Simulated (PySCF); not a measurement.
Below is a simulated gas-phase C 1s photoelectron spectrum of BMe2(OAc), `CC1OB(C)(C)<-O=1`.

Every computed line was given a Gaussian of 1.0 eV full width at half maximum and an area set by the number of equivalent atoms; the highest printed point is 100. Computed, not measured: delta-SCF UKS SCAN, pcX-2 on the ionised atom, pcseg-1 elsewhere, spin-free X2C (PySCF).

| binding energy (eV) | intensity |
| --- | --- |
| 288.2 | 0 |
| 288.4 | 1 |
| 288.6 | 5 |
| 288.8 | 14 |
| 289.0 | 31 |
| 289.2 | 57 |
| 289.4 | 85 |
| 289.6 | 100 |
| 289.8 | 95 |
| 290.0 | 72 |
| 290.2 | 44 |
| 290.4 | 21 |
| 290.6 | 8 |
| 290.8 | 3 |
| 291.0 | 4 |
| 291.2 | 8 |
| 291.4 | 18 |
| 291.6 | 32 |
| 291.8 | 45 |
| 292.0 | 50 |
| 292.2 | 46 |
| 292.4 | 33 |
| 292.6 | 19 |
| 292.8 | 9 |
| 293.0 | 3 |
| 293.2 | 1 |
| 293.4 | 0 |
| 293.6 | 0 |
| 293.8 | 1 |
| 294.0 | 4 |
| 294.2 | 10 |
| 294.4 | 20 |
| 294.6 | 34 |
| 294.8 | 46 |
| 295.0 | 50 |
| 295.2 | 44 |
| 295.4 | 30 |
| 295.6 | 17 |
| 295.8 | 7 |
| 296.0 | 3 |
| 296.2 | 1 |
| 296.4 | 0 |

Task: How many maxima does the curve show, and how many computed lines lie under it?

Result: The curve has 3 maxima (at 289.6, 292.0 and 295.0 eV). Under it lie 3 lines from 3 inequivalent carbon sites.

Task: Decompose the envelope and assign each component. Bonds: B1–C2, B1–C6, B1–O10, B1–O13, O10–C11, C11–C12, C11–O13. Hydrogens: H3, H4, H5 on C2; H7, H8, H9 on C6; H14, H15, H16 on C12.

Result: 
```
position (eV)  relative area  line  atoms                 environment
       289.65              2  C 1s  C2/C6  carbon bonded to B and 3 H
       292.01              1  C 1s    C12  carbon bonded to C and 3 H
       294.97              1  C 1s    C11  carbon bonded to C and 2 O
```

The listed C 1s values span 5.32 eV, from C2/C6 (bonded to 3 H and B) to C11 (bonded to 2 O and C).

No satellites, vibrations or lifetime broadening are included. Topologically equivalent atoms share the value of their first member; where this conformer doesn't relate them by symmetry, their own values could differ. Geometry: PBE0-D3(BJ)/def2-SVP, one conformer, isolated molecule.

Run time: the PySCF run behind this (16 atoms in its input) needed 59 s (wall time) on one thread of Arm Neoverse V1, with a peak memory of 0.66 GiB. The host was shared with other jobs.
